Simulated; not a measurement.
Question: All-electron atom: Rn2+ in [Xe] 4f14 5d10 6s1 6p5 (not the ground configuration). All-electron calculation, Dirac Kohn-Sham, BLYP, spin-unpolarised, spherical densities, finite nucleus; open shells fill j = l - 1/2 first; Fermi nuclear charge, rms radius 5.6915 fm. Program: a radial shooting solver on a logarithmic mesh with Libxc functionals. Some entries of the table are withheld. Estimate them.

| orbital | occ. | eigenvalue (eV) | <r^2> (bohr^2) |
|---|---|---|---|
| 1s1/2 | 2 | -98385.21 | (1) |
| 2s1/2 | 2 | -17917.23 | 0.004698 |
| 2p1/2 | 2 | (2) | 0.003277 |
| 2p3/2 | 4 | (3) | 0.004451 |
| 3s1/2 | 2 | -4409.269 | 0.03039 |
| 3p1/2 | 2 | -4104.205 | 0.02747 |
| 3p3/2 | 4 | -3482.003 | 0.03371 |
| 3d3/2 | 4 | -2982.863 | 0.02553 |
| 3d5/2 | 6 | -2852.573 | 0.02721 |
| 4s1/2 | 2 | -1066.728 | 0.1437 |
| 4p1/2 | 2 | -931.8480 | 0.1446 |
| 4p3/2 | 4 | -775.4177 | 0.1742 |
| 4d3/2 | 4 | -556.1778 | (4) |
| 4d5/2 | 6 | -527.0327 | (5) |
| 4f5/2 | 6 | -240.8199 | 0.1937 |
| 4f7/2 | 8 | -233.7765 | 0.1992 |
| 5s1/2 | 2 | -221.6833 | (6) |
| 5p1/2 | 2 | -172.7020 | 0.7394 |
| 5p3/2 | 4 | -139.9029 | 0.9000 |
| 5d3/2 | 4 | -69.4660 | 1.266 |
| 5d5/2 | 6 | -65.0010 | 1.349 |
| 6s1/2 | 1 | -40.9781 | 3.624 |
| 6p1/2 | 2 | -28.6576 | 4.788 |
| 6p3/2 | 3 | -24.1627 | 5.979 |

Answer: 
(1) 1s1/2 <r^2> (bohr^2): 0.0003154
(2) 2p1/2 eigenvalue (eV): -17250.05
(3) 2p3/2 eigenvalue (eV): -14498.88
(4) 4d3/2 <r^2> (bohr^2): 0.1777
(5) 4d5/2 <r^2> (bohr^2): 0.1876
(6) 5s1/2 <r^2> (bohr^2): 0.6624

Time and hardware: the calculation behind this took 0.25 s on one thread (processor not recorded).
